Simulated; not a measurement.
Program: an electronic-structure code. Geometries: PBE0-D4/def2-TZVP. ΔE: electronic, gas phase. CBS: MP2 limit from def2 TZ/QZ plus the TZ coupled-cluster correction, frozen cores. DFT in def2-TZVPP.

`CC1(Cl)C[SiH2]1` → `C[Si@H]1C[C@H]1Cl`  (isomerisation)

```json
{"level": "r2SCAN-D4", "ΔE (kJ/mol)": "-37.9"}
{"level": "PBE", "ΔE (kJ/mol)": "-37.8"}
{"level": "r2SCAN", "ΔE (kJ/mol)": "-38.2"}
{"level": "PBE0", "ΔE (kJ/mol)": "-38.7"}
```

**Question.** What does CCSD(T)/CBS give? (Best estimate.)

**Answer.** The program gave: -34.1 kJ/mol. The listed levels differ from it by -3.8, -3.7, -4.1, -4.6 kJ/mol.

Largest T1 diagnostic among the species: 0.011.

In def2-TZVPP, CCSD(T) changes the Hartree–Fock value by +4.8 kJ/mol (the triples alone add +1.4 kJ/mol) and MP2 changes it by +5.5 kJ/mol.

CCSD(T)/CBS has its own doubt, a few kJ/mol and more with outer-core shells, so smaller differences from it don't rank the levels.

Wall-clock times of runs on species here: CCSD(T)/def2-TZVPP single point (2 runs), 2.1 to 3.3 min each. They ran on 4 threads of Arm Neoverse V1 or Intel Xeon Platinum 8488C. Shared hosts; development build.
